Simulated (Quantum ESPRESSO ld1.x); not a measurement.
Input (ld1.x (Quantum ESPRESSO 7.5)):

```
 &input
    zed=87.0,
    iswitch=1,
    rel=2,
    dft='SLA-NOC-PBX-NOGC',
    config='[Rn] 7s0.5 7p0.5',
    rel_dist='energy',
    verbosity='high',
    lsmall=.true.,
    prefix='ld1',
    max_out_wfc=37,
    file_charge='ld1.rho',
 /
```

Output (excerpt):

```
     Program LD1 v.7.5 starts

 classical turning point too close to mesh           7           1           1
 classical turning point too close to mesh           7           1          -2
     --------------------------- All-electron run ----------------------------

     dirac relativistic calculation

     atomic number is 87.00
     dft =SLA-NOC-PBX-NOGC   lsd =0 sic =0 latt =0  beta=0.20 tr2=1.0E-14
     Exchange-correlation= SLA-NOC-PBX-NOGC
                           (   1   0   3   0   0   0   0)
     mesh =2135 r(mesh) = 100.09221 a.u. xmin = -8.00 dx = 0.00800
     1 Ry =  13.60569312 eV, c = 137.03599908

     n l j   nl                  e(Ry)          e(Ha)          e(eV)
     Spin orbit split results
     1 0 0.5 1S 1( 2.00)   -7438.985419911   -3719.492709956-101212.5527697
     2 0 0.5 2S 1( 2.00)   -1359.416265366    -679.708132683 -18495.8005330
     2 1 0.5 2P 1( 2.00)   -1308.104123085    -654.052061542 -17797.6632716
     2 1 1.5 2P 1( 4.00)   -1094.195526602    -547.097763301 -14887.2885515
     3 0 0.5 3S 1( 2.00)    -335.197806381    -167.598903190  -4560.5984891
     3 1 0.5 3P 1( 2.00)    -311.991483823    -155.995741911  -4244.8603859
     3 1 1.5 3P 1( 4.00)    -263.452111404    -131.726055702  -3584.4485804
     4 0 0.5 4S 1( 2.00)     -81.023533771     -40.511766885  -1102.3813362
     4 1 0.5 4P 1( 2.00)     -70.770609403     -35.385304701   -962.8831937
     4 1 1.5 4P 1( 4.00)     -58.490514173     -29.245257087   -795.8039864
     3 2 1.5 3D 1( 4.00)    -226.084449990    -113.042224995  -3076.0356464
     3 2 2.5 3D 1( 6.00)    -215.974116423    -107.987058212  -2938.4775506
     5 0 0.5 5S 1( 2.00)     -16.182591883      -8.091295941   -220.1753791
     5 1 0.5 5P 1( 2.00)     -12.422922435      -6.211461218   -169.0224703
     5 1 1.5 5P 1( 4.00)      -9.791399584      -4.895699792   -133.2187780
     4 2 1.5 4D 1( 4.00)     -41.983985709     -20.991992855   -571.2212256
     4 2 2.5 4D 1( 6.00)     -39.700555806     -19.850277903   -540.1535791
     6 0 0.5 6S 1( 2.00)      -2.048594082      -1.024297041    -27.8725424
     5 2 1.5 5D 1( 4.00)      -4.384786499      -2.192393250    -59.6580595
     5 2 2.5 5D 1( 6.00)      -4.020306848      -2.010153424    -54.6990612
     4 3 2.5 4F 1( 6.00)     -18.120588576      -9.060294288   -246.5431674
     4 3 3.5 4F 1( 8.00)     -17.560684057      -8.780342029   -238.9252783
     6 1 0.5 6P 1( 2.00)      -1.116898644      -0.558449322    -15.1961802
     6 1 1.5 6P 1( 4.00)      -0.784838577      -0.392419288    -10.6782728
     7 0 0.5 7S 1( 0.50)      -0.159096770      -0.079548385     -2.1646218
     7 1 0.5 7P 1( 0.50)      -0.057375752      -0.028687876     -0.7806369
     7 1 1.5 7P 1( 0.00)      -0.044448762      -0.022224381     -0.6047562
     Averaged results
     1 0     1S 1( 2.00)   -7438.985419911   -3719.492709956-101212.5527697
     2 0     2S 1( 2.00)   -1359.416265366    -679.708132683 -18495.8005330
     2 1     2P 1( 6.00)   -1165.498392096    -582.749196048 -15857.4134582
     3 0     3S 1( 2.00)    -335.197806381    -167.598903190  -4560.5984891
     3 1     3P 1( 6.00)    -279.631902210    -139.815951105  -3804.5858489
     4 0     4S 1( 2.00)     -81.023533771     -40.511766885  -1102.3813362
     4 1     4P 1( 6.00)     -62.583879250     -31.291939625   -851.4970555
     3 2     3D 1(10.00)    -220.018249850    -110.009124925  -2993.5007889
     5 0     5S 1( 2.00)     -16.182591883      -8.091295941   -220.1753791
     5 1     5P 1( 6.00)     -10.668573868      -5.334286934   -145.1533421
     4 2     4D 1(10.00)     -40.613927767     -20.306963884   -552.5806377
     6 0     6S 1( 2.00)      -2.048594082      -1.024297041    -27.8725424
     5 2     5D 1(10.00)      -4.166098709      -2.083049354    -56.6826606
     4 3     4F 1(14.00)     -17.800643137      -8.900321568   -242.1900879
     6 1     6P 1( 6.00)      -0.895525266      -0.447762633    -12.1842420
     7 0     7S 1( 0.50)      -0.159096770      -0.079548385     -2.1646218
     7 1     7P 1( 0.50)      -0.048757759      -0.024378879     -0.6633831

     final scf error:  3.3E-15 reached in  26 iterations

     Etot =  -48646.802049 Ry,  -24323.401025 Ha, -661873.460097 eV

     Ekin =   58060.767936 Ry,   29030.383968 Ha,  789956.991025 eV
     Encl = -124285.274396 Ry,  -62142.637198 Ha,-1690987.303138 eV
     Eh   =   18432.920340 Ry,    9216.460170 Ha,  250792.657511 eV
     Exc  =    -855.215930 Ry,    -427.607965 Ha,  -11635.805495 eV
```

Run on one thread of a shared host, so times are rough (Intel(R) Xeon(R) Processor @ 2.60GHz): 0.9 s of CPU time, 1.8 s wall, 26 iterations on 2135 mesh points.
